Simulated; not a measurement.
Values are calculated unless marked as measured or tabulated.
The thorium ion Th65+, configuration [Ne] 3p6 3d7 4f2 (not the ground configuration). Code: a radial shooting solver on a logarithmic mesh with Libxc functionals. Model: scalar-relativistic Kohn-Sham, LDA (Slater exchange, Perdew-Wang correlation), spin-polarised, spherical densities, point nucleus; open shells are filled with parallel spins first (spin-orbit coupling, left out, can overturn this in heavy ions).

Unscreened Slater integrals over Kohn-Sham orbitals (cm^-1). They are taken over the spin-up orbitals. Empty in this configuration: 3s.

| integral | value |
|---|---|
| F0(4f,4f) | 776150 |
| F2(4f,4f) | 428150 |
| F4(4f,4f) | 284190 |
| F6(4f,4f) | 209590 |
| F0(4f,3d) | 935820 |
| F2(4f,3d) | 358550 |
| F4(4f,3d) | 203960 |
| G1(4f,3d) | 350920 |
| G3(4f,3d) | 211040 |
| G5(4f,3d) | 147370 |
| F0(4f,3p) | 920260 |
| F2(4f,3p) | 399050 |
| G2(4f,3p) | 322040 |
| G4(4f,3p) | 216920 |
| F0(4f,2p) | 973370 |
| F2(4f,2p) | 102520 |
| G2(4f,2p) | 21341 |
| G4(4f,2p) | 13808 |
| F0(4f,3s) | 923990 |
| G3(4f,3s) | 254320 |
| F0(3d,3d) | 1482200 |
| F2(3d,3d) | 765020 |
| F4(3d,3d) | 494630 |
| F0(3d,3p) | 1380300 |
| F2(3d,3p) | 662230 |
| G1(3d,3p) | 708190 |
| G3(3d,3p) | 473850 |
| F0(3d,2p) | 1878400 |
| F2(3d,2p) | 565100 |
| G1(3d,2p) | 531440 |
| G3(3d,2p) | 305770 |
| F0(3d,3s) | 1390600 |
| G2(3d,3s) | 573900 |
| F0(3p,3p) | 1322600 |
| F2(3p,3p) | 658750 |
| F0(3p,2p) | 1757800 |
| F2(3p,2p) | 446400 |
| G0(3p,2p) | 180770 |
| G2(3p,2p) | 199030 |
| F0(3p,3s) | 1328500 |
| G1(3p,3s) | 866180 |
| F0(2p,2p) | 3670100 |
| F2(2p,2p) | 1724200 |
| F0(2p,3s) | 1748300 |
| G1(2p,3s) | 182640 |
| F0(3s,3s) | 1337500 |

Derived for the open shells (J is the average intra-shell exchange parameter used in DFT+U). 3d: Racah B = F2/49 - 5 F4/441 = 10000 cm^-1, C = 35 F4/441 = 39260 cm^-1, C/B = 3.92, F4/F2 = 0.647, J = (F2 + F4)/14 = 89980 cm^-1. 4f: F4/F2 = 0.664, F6/F2 = 0.490, J = (286 F2 + 195 F4 + 250 F6)/6435 = 35780 cm^-1.

The run behind this took 0.15 s of wall time on one thread of Arm Neoverse V2. The host was shared, so the time is rough.
